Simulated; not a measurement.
Fl, 114 electrons, occupied as [Rn] 5f14 6d10 7s2 7p2 (a chosen configuration; the ground configuration is not known).

Calculated with a radial shooting solver on a logarithmic mesh with Libxc functionals: scalar-relativistic Kohn-Sham, PBE, spin-unpolarised, spherical densities, finite nucleus; Fermi nuclear charge, rms radius 6.1 fm (estimated from 0.836 A^(1/3) + 0.57 fm).

Energy parts (hartree):
total: -49230.8069
kinetic: 66227.1952
electron-nucleus: -132155.7662
Hartree: 17404.1952
exchange-correlation: -706.4311

Orbitals (lengths in bohr, moments of r in powers of bohr; r(max) is where P^2 peaks):
| orbital | occ. | eigenvalue (hartree) | r(max) | <1/r> |
|---|---|---|---|---|
| 1s | 2 | -7417.038 | 0.005008 | 196.3 |
| 2s | 2 | -1523.708 | 0.03307 | 46.33 |
| 2p | 6 | -1129.400 | 0.03107 | 32.17 |
| 3s | 2 | -410.2429 | 0.09615 | 16.41 |
| 3p | 6 | -305.3377 | 0.1054 | 12.60 |
| 3d | 10 | -244.0277 | 0.08758 | 11.29 |
| 4s | 2 | -118.2920 | 0.2134 | 7.157 |
| 4p | 6 | -84.38169 | 0.2406 | 5.741 |
| 4d | 10 | -61.07652 | 0.2436 | 5.122 |
| 4f | 14 | -39.77289 | 0.2049 | 4.755 |
| 5s | 2 | -31.27309 | 0.4243 | 3.396 |
| 5p | 6 | -19.94070 | 0.4888 | 2.750 |
| 5d | 10 | -11.39586 | 0.5370 | 2.352 |
| 6s | 2 | -5.96837 | 0.8345 | 1.562 |
| 5f | 14 | -3.61904 | 0.5881 | 1.925 |
| 6p | 6 | -2.84991 | 1.015 | 1.195 |
| 6d | 10 | -0.63153 | 1.294 | 0.8387 |
| 7s | 2 | -0.56913 | 1.883 | 0.5919 |
| 7p | 2 | -0.11849 | 2.838 | 0.3493 |

The highest occupied level is 7p at -3.224 eV. Summed over all electrons, <r^2> = 94.10 bohr^2, which gives a Langevin (diamagnetic) susceptibility term of -74.5 x 10^-6 cm^3/mol. The electron density at the nucleus is 4.888e+07 e/bohr^3 (large components only).

Cost: the run behind this needed 0.19 s of wall time on one thread (processor not recorded).
